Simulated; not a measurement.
Reactions of `F[SiH2][InH2]`.

Computed with an electronic-structure code on PBE0-D4/def2-TZVP structures; ΔE is electronic, products minus reactants. CBS: MP2 limit from def2 TZ/QZ plus the TZ coupled-cluster correction, frozen cores. This one scheme is used for every species, atoms too. Functionals use def2-TZVPP. B3LYP here is the variant with VWN-RPA as its local correlation; programs differ in this. No spin–orbit coupling; open shells (•) take unrestricted orbitals. Spin–orbit coupling would lower the free atoms: a little for F, Si; strongly for In. Elements past krypton have def2 core potentials. For In outer-core shells are correlated without core-valence functions, so the limit isn't a true one: a few kJ/mol of doubt a bond, and 10 to 20 or more in all where bonds break to atoms. One conformer a species, not always the lowest.

```
                                                                       reaction  ωB97X-V (kJ/mol)  B3LYP-D4 (kJ/mol)  CCSD/CBS(def2) (kJ/mol)  CCSD(T)/CBS(def2) (kJ/mol)
        `F[SiH2][InH2]` + `CN([SiH3])CF` → `CN([SiH3])[SiH2]F` + `F[CH2][InH2]`               -41                -43                      -49                         -50
                  `F[SiH2][InH2]` + `FC[SiH3]` → `F[SiH2]C(F)[SiH3]` + `[InH3]`                24                 27                       30                          28
`F[SiH2][InH2]` + `CO[Si](N)(F)[SiH3]` → `[SiH3][SiH2][InH2]` + `CO[Si](N)(F)F`               -62                -60                      -69                         -69
                                        `F[SiH2][InH2]` → F• + 4 H• + In• + Si•              1891               1848                     1861                        1880
                                       `F[SiH2][InH2]` → `[InH2]`• + `F[SiH2]`•               280                253                      274                         280
                            `F[SiH2][InH2]` + `C=N` → `C=[N][InH2]` + `F[SiH3]`                22                 22                       20                          17
                            `F[SiH2][InH2]` + `CCO` → `CC[O][InH2]` + `F[SiH3]`               -17                -18                      -22                         -25
                                  `F[SiH2][InH2]` + BH₃ → `B[SiH2][InH2]` + H–F               118                112                      112                          98
                                    `F[SiH2][InH2]` + H₂ → `[InH3]` + `F[SiH3]`                -5                  0                       -4                           1
           `F[SiH2][InH2]` + `CN[SiH](N)F` → `C[NH][InH2]` + `N[SiH](F)[SiH2]F`                87                 87                       89                          84
```

Largest T1 diagnostic: 0.018, for `[InH2]`•.

Wall-clock times of runs on species here (2 to 14 atoms): PBE0-D4/def2-TZVPP single point (24 runs), 0.05 to 4.4 s each on 2 to 4 threads, plus one NVIDIA H100 GPU for one of the runs; wB97X-V/def2-TZVPP single point (24 runs), 0.15 to 13 s each on 2 to 4 threads, plus one NVIDIA H100 GPU for one of the runs; PBE0-D4/def2-TZVP relaxation (24 runs), 0.15 to 65 s each on 2 to 4 threads, plus one NVIDIA H100 GPU for one of the runs; PBE0-D4/def2-TZVP vibrational analysis (19 runs), 0.15 s to 5.3 min each on 2 to 4 threads. They ran on various AMD EPYC, Arm Neoverse and Intel Xeon processors (where recorded). Some hosts and some GPUs were shared with other jobs. The program was a development build.
